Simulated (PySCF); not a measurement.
Geometry (Å), atoms numbered from 1 in this order:
```xyz
20

W     0.6314   -0.0457   -1.1194
Se    0.4010    0.0129    1.5521
C    -0.8888   -1.3816    1.9619
C    -0.7738    1.5205    1.9052
H    -1.7737   -1.2721    1.3215
H    -1.1636   -1.3235    3.0236
H    -0.4003   -2.3423    1.7554
H    -1.6659    1.4543    1.2697
H    -1.0471    1.5279    2.9686
H    -0.2107    2.4298    1.6591
C     0.7990   -0.0926   -3.1137
O     0.8843   -0.1207   -4.2604
C     2.6885   -0.1080   -0.9418
O     3.8302   -0.1382   -0.8635
C    -1.4126    0.0206   -1.2541
O    -2.5596    0.0574   -1.2971
C     0.6981    2.0112   -1.1581
O     0.7278    3.1573   -1.1775
C     0.5684   -2.1036   -1.0784
O     0.5299   -3.2493   -1.0535
```

Geometry: PBE0-D3(BJ)/def2-SVP; GIAO shifts from PySCF 2.14, gas phase, scalar relativity only through the core potential, averaged over equivalent atoms.

At PBE0/pcSseg-1 (def2-TZVP on W) (315 basis functions):
| atoms | δ (ppm) |
| --- | --- |
| Se2 | 57.6 |
| C11 | 221.0 |
| C13/C15/C17/C19 | 215.0 |
| C3/C4 | 26.0 |
| H5/H6/H7/H8/H9/H10 | 2.05 |
| O12 | 421.0 |
| O14/O16/O18/O20 | 410.3 |

Referencing at the same level of theory: 77Se (1769.71 ppm) vs Me2Se; TMS for 13C (184.41 ppm) and 1H (31.27 ppm); 17O (334.56 ppm) vs H2O.

Question: What do these become at KT2/pcSseg-1 (def2-TZVP on W)?

Answer: 
| atoms | δ at KT2/pcSseg-1 (def2-TZVP on W) | change |
| --- | --- | --- |
| Se2 | 65.4 | +7.8 |
| C11 | 198.6 | -22.4 |
| C13/C15/C17/C19 | 192.1 | -22.9 |
| C3/C4 | 27.6 | +1.6 |
| H5/H6/H7/H8/H9/H10 | 2.09 | +0.04 |
| O12 | 401.7 | -19.3 |
| O14/O16/O18/O20 | 388.2 | -22.1 |

δ = σ(ref) − σ, references computed at the same level: 77Se (σ = 1721.33 ppm) vs Me2Se; 13C (σ = 183.22 ppm) and 1H (σ = 31.18 ppm) against TMS; H2O for 17O (σ = 330.66 ppm).

The largest change is at C13/C15/C17/C19 (carbon bonded to O, W). Cost: 315 basis functions. The order of the carbon signals is the same at both levels.

W is described by an effective core potential, so it has no shielding of its own here; spin–orbit effects on the atoms bonded to it, which can be large, are absent, and the values of these neighbours are rough. Relativistic effects, spin–orbit coupling among them, are left out; they matter for Se and for the light atoms bonded to it. Unscaled 17O shifts of doubly bonded oxygen tend to come out too high, by tens of ppm or more. Experimental scales use liquid or dissolved standards, which lie at an offset from isolated H2O (liquid H2O: subtract about 36 ppm).

Wall time of the runs with 20 atoms in the input: KT2/pcSseg-1 W:def2-TZVP NMR shielding, 97 s; PBE0/pcSseg-1 W:def2-TZVP NMR shielding, 1.7 min. They ran on 2 threads of Intel Xeon Platinum 8488C. The times give a sense of scale, and aren't a controlled comparison. The hosts were shared, so the times are rough.
